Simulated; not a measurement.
All-electron atom: Pa+ in [Rn] 5f1.5 7s2 7p0.5 (fractional occupations, a model configuration).

All-electron calculation, scalar-relativistic Kohn-Sham, r2SCAN, spin-polarised, spherical densities, finite nucleus; open shells are filled with parallel spins first (spin-orbit coupling, left out, can overturn this in heavy ions); meta-GGA in the generalised Kohn-Sham scheme; Fermi nuclear charge, rms radius 5.6995 fm. Program: a radial shooting solver on a logarithmic mesh with Libxc functionals.

Energy parts (hartree):
part                       energy
total                 -27193.5298
kinetic                31801.9870
electron-nucleus      -68641.1405
Hartree                10108.1811
exchange-correlation    -462.5575

Orbitals (lengths in bohr, moments of r in powers of bohr; r(max) is where P^2 peaks):
orbital,occ.,eigenvalue (hartree),<r^4>,r(max)
1s up,1,-4153.714,2.079e-07,0.008288
1s down,1,-4153.714,2.079e-07,0.008288
2s up,1,-775.0804,0.00002861,0.04911
2s down,1,-775.0806,0.00002861,0.04911
2p up,3,-646.6573,0.00002577,0.04184
2p down,3,-646.6574,0.00002577,0.04184
3s up,1,-195.7901,0.001008,0.1388
3s down,1,-195.7836,0.001008,0.1388
3p up,3,-159.9024,0.001194,0.1413
3p down,3,-159.8957,0.001194,0.1413
3d up,5,-128.0781,0.0009232,0.1156
3d down,5,-128.0731,0.0009231,0.1156
4s up,1,-50.13674,0.02050,0.3096
4s down,1,-50.13332,0.02050,0.3096
4p up,3,-38.36337,0.02829,0.3301
4p down,3,-38.36095,0.02829,0.3301
4d up,5,-26.24403,0.03588,0.3335
4d down,5,-26.24118,0.03587,0.3335
4f up,7,-13.35483,0.04267,0.2914
4f down,7,-13.34913,0.04261,0.2915
5s up,1,-11.40081,0.3837,0.6476
5s down,1,-11.38111,0.3820,0.6471
5p up,3,-7.79912,0.6294,0.7181
5p down,3,-7.77067,0.6260,0.7174
5d up,5,-3.90966,1.323,0.8144
5d down,5,-3.87109,1.317,0.8134
5f up,1.5,-0.46413,15.38,1.099
5f down,0,-0.42052,16.64,1.097
6s up,1,-2.11121,8.992,1.383
6s down,1,-2.07249,9.223,1.386
6p up,3,-1.21650,20.33,1.635
6p down,3,-1.18787,21.07,1.640
7s up,1,-0.40267,344.5,3.339
7s down,1,-0.38502,329.7,3.347
7p up,0.5,-0.24087,843.4,4.229
7p down,0,-0.21354,735.9,4.153

The highest occupied level is 7p up at -6.554 eV. The configuration is held as typed, so some empty levels lie below it. The density falls to 0.001 e/bohr^3 at r = 5.28 bohr. Spin moment in Bohr magnetons: 2.

The calculation behind this took 0.29 s on one thread (processor not recorded).
